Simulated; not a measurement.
`[CH3][Sn]([F])([F])[Br]` + HI → `[CH3][Sn]([F])([F])[I]` + HBr at 700 K and 1 bar (ligand exchange at the Sn–Br bond).

Calculated with an electronic-structure code (gas phase, PBE0-D4/def2-TZVP geometries, no zero-point term in ΔE). CCSD(T)/CBS is the MP2 limit (def2-TZVPP, def2-QZVPP) plus CCSD(T) − MP2 in def2-TZVPP, frozen cores. Elements past krypton have def2 core potentials. For Br, I, Sn outer-core shells are correlated without core-valence functions, which leaves a few kJ/mol of doubt a bond. Scalar relativity is left out up to krypton.

```tsv
species	CCSD(T)/CBS energy (Eh)	H − E (kJ/mol)	S (J/(mol·K))
`[CH3][Sn]([F])([F])[Br]`	-3026.91793	182.8	503.0
HI	-298.03592	34.6	231.7
`[CH3][Sn]([F])([F])[I]`	-751.03849	182.6	510.6
HBr	-2573.91920	36.5	223.7
```

H − E and S are ideal-gas, rigid-rotor, harmonic terms from PBE0-D4/def2-TZVP. 1 Eh = 2625.50 kJ/mol, R = 8.31446 J/(mol·K).

Question: By hand: ΔE, ΔH, ΔS and ΔG.

Answer: ΔE = (-751.03849) + (-2573.91920) − (-3026.91793) − (-298.03592) = -0.00384 Eh = -10.1 kJ/mol. Δ(H − E) = 182.6 + 36.5 − 182.8 − 34.6 = 1.7, so ΔH = -8.4 kJ/mol. ΔS = 510.6 + 223.7 − 503.0 − 231.7 = -0.4 J/(mol·K). ΔG = -8.4 − 700 × (-0.4)/1000 = -8.1 kJ/mol.

Question: By hand: the equilibrium constant, and the temperature at which ΔG would vanish if ΔH and ΔS stayed fixed.

Answer: log₁₀ K = −ΔG/(RT ln 10) = 0.6. ΔG = 0 at ΔH/ΔS = 21000 K, far beyond where these terms or the molecules hold.

The number of gas molecules stays the same, so ΔS is small and ΔH decides. A doubt of 5 kJ/mol in ΔE shifts log₁₀ K by 0.4 here. Modes under 60 cm⁻¹, often nearly free rotors, make the harmonic entropy too high. These are equilibria of isolated gas molecules and say nothing of rates. Largest T1 diagnostic: 0.012 (customary marks: 0.02 for closed shells, 0.045 for open ones).

Wall times of runs on species here (2 to 8 atoms): PBE0-D4/def2-TZVPP single point (4 runs), 0.35 to 3.4 s each on 2 to 4 threads; PBE0-D4/def2-TZVP relaxation (4 runs), 2 to 30 s each on 2 to 4 threads; MP2/def2-QZVPP single point (2 runs), 16 to 22 s each on 4 threads; CCSD(T)/def2-TZVPP single point (4 runs), 0.8 s to 5.5 min each on 2 to 4 threads. They ran on AMD EPYC 7R13 or Arm Neoverse V2 (where recorded). Some hosts were shared with other jobs. The program was a development build.
